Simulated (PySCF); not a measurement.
**Electron correlation in Rn (radon, neutral)**

[Xe] 4f14 5d10 6s1 6p6 6d1, high-spin 3D determinant (an excited configuration). Calculation: PySCF 2.14, in aug-cc-pwCVTZ-PP with ECP60MDF (8s7p6d4f1g, 96 functions); a scalar-relativistic core potential. Frozen: 5s2 5p6 5d10; 8 electrons correlated.

MP2 pair energies summed by pair of shells (mhartree):

| pair | energy | share (%) |
| --- | --- | --- |
| 6p-6p | -147.43 | 73.2 |
| 6p-6d | -34.32 | 17.0 |
| 6s-6p | -19.01 | 9.4 |
| 6s-6d | -0.65 | 0.3 |

Total MP2 correlation energy: -201.40 mhartree.

Same-spin part -35.58 and opposite-spin part -165.83 mhartree; SCS-MP2 scales them by 1/3 and 6/5 to -210.85 mhartree.
